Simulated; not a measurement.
Polarisability of the bohrium ion Bh2+, [Rn] 5f14 6d4 7s1, at imaginary frequency. Method: non-relativistic Kohn-Sham, LDA (Slater exchange, VWN5 correlation), spin-polarised, spherical densities, point nucleus; open shells are filled with parallel spins first (spin-orbit coupling, left out, can overturn this in heavy ions); relativity is left out, which matters for an element this heavy; computed with a radial shooting solver on a logarithmic mesh with Libxc functionals. Response by self-consistent Sternheimer equations with the Hartree and adiabatic LDA kernel.

w (hartree)  alpha1(iw) (bohr^3)
0.00266                    32.94
0.0143                     32.81
0.0360                     32.15
0.0697                     30.24
0.118                      26.51
0.186                      21.44
0.280                      16.34
0.413                      12.10
0.605                      8.815
0.892                      6.215
1.35                       4.111
2.12                       2.453
3.59                       1.265
6.94                      0.5123
17.5                      0.1213

Static values: alpha1 = 32.94 bohr^3 (4.881 angstrom^3; uncoupled 53.94). C6 = 260.3, triple-dipole C9 = 5512 atomic units. One-pole (London) frequency 4 C6 / (3 alpha1^2) = 0.320 hartree, against 0.688 for minus the highest occupied eigenvalue. The dipole shielding factor is 0.981, as the force sum rule N/Z = 0.981 demands.

Time and hardware: the run behind this needed 3.1 s (wall time) on one thread (processor not recorded).
